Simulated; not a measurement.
Total energies of Ti(1,3-C5H3Me2)Cl3 (C₇H₉Cl₃Ti) from the program at B3LYP-D4/def2-TZVP, gas phase (1 Eh = 27.2114 eV = 2625.5 kJ/mol). The reference geometry is relaxed at r2SCAN-D4/def2-SVP.

```xyz
20

Ti    0.555    0.518    1.273
C     2.182   -0.368   -1.524
C     0.861   -0.478   -0.835
C    -0.227    0.434   -0.942
C    -1.289    0.002   -0.097
C    -2.594    0.697    0.113
C    -0.854   -1.205    0.528
C     0.456   -1.498    0.077
H     2.970   -0.875   -0.950
H     2.134   -0.831   -2.524
H     2.474    0.685   -1.656
H    -0.224    1.352   -1.530
H    -3.329    0.370   -0.643
H    -3.004    0.474    1.109
H    -2.482    1.789    0.022
H    -1.416   -1.764    1.277
H     1.083   -2.323    0.417
Cl    2.537   -0.196    1.985
Cl   -0.722    0.552    3.094
Cl    0.890    2.666    0.805
```

```
                 state   geometry  energy (Eh)
      charge 0 singlet  reference  -2502.71717
      charge 1 doublet  reference  -2502.38706
     charge -1 doublet  reference  -2502.77778
free Ti atom (triplet)          –   -849.36706
 free C atom (triplet)          –    -37.85948
 free H atom (doublet)          –     -0.50215
free Cl atom (doublet)          –   -460.16697
```

B3LYP takes the VWN-RPA correlation.

(1) Work out the vertical ionisation energy to the doublet.

(2) Work out the vertical electron affinity, to the doublet.

(3) Give the fundamental gap IE − EA, the Mulliken electronegativity (IE + EA)/2 and the hardness (IE − EA)/2.

(4) What is the binding energy per atom against free atoms?

(1) E(charge 1 doublet) − E(charge 0 singlet) = -2502.38706 − (-2502.71717) = 0.33011 Eh = 8.98 eV. For comparison, −ε of the highest occupied level is 7.24 eV at this level, 1.74 eV less.

(2) E(charge 0 singlet) − E(charge -1 doublet) = -2502.71717 − (-2502.77778) = 0.06061 Eh = 1.65 eV. The basis lacks diffuse functions, which makes affinities too small.

(3) From the values in Eh: IE − EA = 0.33011 − 0.06061 = 0.26950 Eh = 7.33 eV; (IE + EA)/2 = 5.32 eV; (IE − EA)/2 = 3.67 eV. The HOMO–LUMO gap of the same run is 4.29 eV, 3.04 eV smaller than the fundamental gap.

(4) Atoms: 1 × (-849.36706) + 7 × (-37.85948) + 9 × (-0.50215) + 3 × (-460.16697) = -2499.40368 Eh. Binding: -2499.40368 − (-2502.71717) = 3.31349 Eh = 90.16 eV, or 4.51 eV for each of 20 atoms (no zero-point energy, no counterpoise term).

Time and hardware: 3 timed runs behind this (B3LYP-D4/def2-TZVP single point; inputs of 20 atoms) needed 11 to 60 s of wall time each, on 6 threads of Intel Xeon 6975P-C. Launch command: `dft run in.yaml --threads 6 --pin off --events-out ev --progress --plain --max-ram 7833MiB`. The hosts were shared, so the times are rough. The program was a development build.
